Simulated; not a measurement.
Reaction (formal exchange of groups at a Ga–Ga bond): `C[O][Ga]([F])[GaH2]` + CH₄ → `C[O][Ga]([CH3])[F]` + `[GaH3]`

Isolated molecules relaxed with PBE0-D4/def2-TZVP; ΔE leaves out vibrations. CBS: MP2 limit from def2 TZ/QZ plus the TZ coupled-cluster correction, frozen cores. This one scheme is used for every species. Functionals use def2-TZVPP. B3LYP here is the variant with VWN-RPA as its local correlation; programs differ in this. For Ga outer-core shells are correlated without core-valence functions, which leaves a few kJ/mol of doubt a bond. Scalar relativity is left out up to krypton. One conformer a species, not always the lowest.

`C[O][Ga]([F])[GaH2]`:

Cartesian coordinates in Å:
```
C -0.246 -1.814 0.581
O -1.261 -0.930 0.196
Ga -0.956 0.743 -0.333
F -2.484 1.521 -0.732
Ga 1.166 1.970 -0.549
H -0.248 -2.697 -0.067
H 0.764 -1.375 0.534
H -0.409 -2.149 1.611
H 1.720 2.794 0.664
H 1.953 1.938 -1.905
```

CH₄:

Z-matrix (Å, degrees):
```
C
H 1 1.090
H 1 1.090 2 109.5
H 1 1.090 2 109.5 3 -120.0
H 1 1.090 2 109.5 3 120.0
```

`C[O][Ga]([CH3])[F]`:

Cartesian coordinates in Å:
```
C 0.991 0.362 1.660
O 1.450 -0.246 0.481
Ga 0.429 -0.506 -0.945
C -1.444 -0.052 -1.199
F 1.356 -1.272 -2.220
H 1.142 -0.314 2.509
H -0.075 0.629 1.633
H 1.557 1.279 1.854
H -1.521 0.919 -1.693
H -1.918 -0.799 -1.835
H -1.969 0.001 -0.245
```

`[GaH3]`:

```xyz
4

Ga    0.000    0.000   -0.001
H     0.074   -1.532   -0.328
H     1.084    0.978   -0.573
H    -1.157    0.554    0.902
```

```csv
level,ΔE (kJ/mol)
BLYP,74.5
B3LYP,70.0
LC-ωPBE,56.2
CCSD/CBS(def2),61.6
```

Task: What does CCSD(T)/CBS give? (Best estimate.)

Result: the program gave: +62.1 kJ/mol. The listed levels differ from it by 12.4, 7.9, -5.9, -0.5 kJ/mol.

Largest T1 diagnostic among the species: 0.015.

Leaving LDA and LC-ωPBE aside and taking each functional with its dispersion term where it has one, the values, not all of them listed here, spread over 15.3 kJ/mol, from ωB97X-V to BLYP-D4. LDA lies −7.8 kJ/mol from PBE without D4. From PBE to PBE0 (25 % exact exchange), in def2-TZVPP and without D4, ΔE moves by −5.1 kJ/mol.

CCSD(T)/CBS has its own doubt, a few kJ/mol and more with outer-core shells, so smaller differences from it don't rank the levels.

Wall-clock times of runs on species here (4 to 11 atoms): BLYP-D4/def2-TZVPP single point (4 runs), 0.25 to 4.5 s each on 2 threads; PBE0-D4/def2-TZVPP single point (4 runs), 0.25 to 7.5 s each on 2 threads; CCSD(T)/def2-TZVPP single point (4 runs), 0.55 to 16 s each on 2 threads, plus one NVIDIA H100 GPU for 2 of the runs; LC-wPBE/def2-TZVPP single point (2 runs), 4.8 to 6 s each on 2 threads; wB97X-V/def2-TZVPP single point (4 runs), 0.75 to 16 s each on 2 threads; PBE0-D4/def2-TZVP vibrational analysis (4 runs), 1.7 to 88 s each on 2 threads, plus one NVIDIA H100 GPU for 2 of the runs. The processor was AMD EPYC 7R13 (where recorded). Some hosts and some GPUs were shared, and the program was a development build.
